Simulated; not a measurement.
An input meant for SiMo₂ (charge 0, singlet; scaled by 0.92).

```yaml
crystal:
  periodic: [false, false, false]
  atoms:
    - {symbol: Mo, position_ang: [0.235412, -0.339456, -1.060104]}
    - {symbol: Mo, position_ang: [-1.092651, -0.231953, 0.216300]}
    - {symbol: Si, position_ang: [0.857239, 0.571418, 0.843804]}
basis:
  gaussian: {orbitals: def2-TZVPD}
magnetization: {spin_polarized: true, initial_magnetization: 8}
hamiltonian: {xc: {name: wB97X-V}}
scf: {omitted_lower_state_checks: [starts]}
```

```sh
$ dft run in.yaml --threads 4 --pin off --events-out ev --progress --plain --max-ram 3916MiB
```

It prints (some lines left out):

```
Functional definition: wB97X-V
964 factors; their error is unknown
230 factors; integrals over basis functions are off by at most 4.5e-5 eV
mean field evaluation 1: about -11562.5563 eV, gradient 4.8e1 eV
mean field evaluation 2: about -11542.9250 eV, gradient 8.4e1 eV
mean field evaluation 4: about -11573.4382 eV, gradient 5.7e0 eV
mean field evaluation 8: about -11573.6896 eV, gradient 2.9e-1 eV
mean field evaluation 16: about -11573.7994 eV, gradient 2.8e-2 eV
mean field evaluation 32: about -11573.7996 eV, gradient 2.8e-4 eV
mean field -11574.12538906 eV, -425.3412628239 hartree, gradient 1.0e-5 eV, S^2 20.006624; 0 other end points of the search recorded, 0 dependent functions left out
reference -11574.12539136 eV, -425.3412629085 hartree; 25, 17 occupied and 98, 106 virtual orbitals, 964 factors
Total energy: -11574.12539136 eV, -425.3412629085 hartree
Checks for a lower state left out: starts
```

In this input the spin is set far too high (8 unpaired electrons typed, 0 in the singlet as meant). Self-consistency was reached. The result belongs to that input, not to the species as meant.

In the def2 sets Mo takes a core potential; there is no spin–orbit coupling.

Timing: a run of the calculation behind this (3 atoms in its input) took 25 s of wall time on 4 threads of AMD EPYC 7B13. The host was shared, and the program was a development build.
